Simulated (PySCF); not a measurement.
**What settings do to a single point of [Ra(H2CO)2]2+**

The sound run of [Ra(H2CO)2]2+ (singlet) uses PySCF 2.14.0, RKS TPSS, Ra CRENBL with ECP78, O def2-SVP, C def2-SVP, H def2-SVP; non-relativistic Hamiltonian with scalar-relativistic core potentials where named; density fitting; no spin-orbit coupling, grid (50, 194), threshold 1e-8 Eh and 55 cycles, at the relaxed geometry:

```xyz
9

Ra    0.0000    0.0000    0.0000
O     0.0000    0.0000    2.6796
C     0.0000    0.0000    3.9131
H     0.9528    0.0000    4.4845
H    -0.9528    0.0000    4.4845
O     0.0000    0.0000   -2.6796
C     0.0000    0.0000   -3.9131
H     0.9528    0.0000   -4.4845
H    -0.9528    0.0000   -4.4845
```

There Ra1 has a Mulliken charge of 1.67 e and the dipole about the centre of mass is 0.00 D. Each run below changes one thing and starts from free metal ions and neutral atoms unless it says otherwise; with 55 cycles, smearing, a level shift and second-order steps follow where DIIS fails, and their cycles count. Energy shifts count from the sound run.

| change | outcome | cycles | energy shift (eV) | largest force component (eV/Å) | charge on Ra1 (e) | dipole about the centre of mass (D) |
| --- | --- | --- | --- | --- | --- | --- |
| start from a density of up to 30 smeared cycles (not counted) | converged | 7 | 0.0000 | 0.00 | 1.67 | 0.00 |
| threshold 0.001 | converged | 5 | 0.0024 | 0.14 | 1.68 | 0.00 |
| spin (2S) set to 8, limit 82 cycles | converged | 11 | 27.40 | 9.49 | 0.00 | 0.00 |
| H4 put 1.1 Å from Ra1, limit 86 cycles | converged | 35 | 22.22 | 50.59 | 2.05 | 2.52 |

How does the run with this change end: all coordinates × 0.94?

outcome converged, cycles 8, energy shift (eV) 1.05, largest force component (eV/Å) 6.58, charge on Ra1 (e) 1.64, dipole about the centre of mass (D) 0.00.

Unsound on purpose, so not properties of the compound: spin (2S) set to 8, limit 82 cycles; H4 put 1.1 Å from Ra1, limit 86 cycles.

Forces carry noise of the integration grid, about 0.01 to 0.03 eV/Å.

No frequency check is given that shows the relaxed geometry to be a minimum.

Timing: 7 timed runs behind this (inputs of 9 atoms) took 4.6 to 39 s of wall time each (median 10 s), on 2 threads of Arm Neoverse V2. The hosts were shared with other jobs.
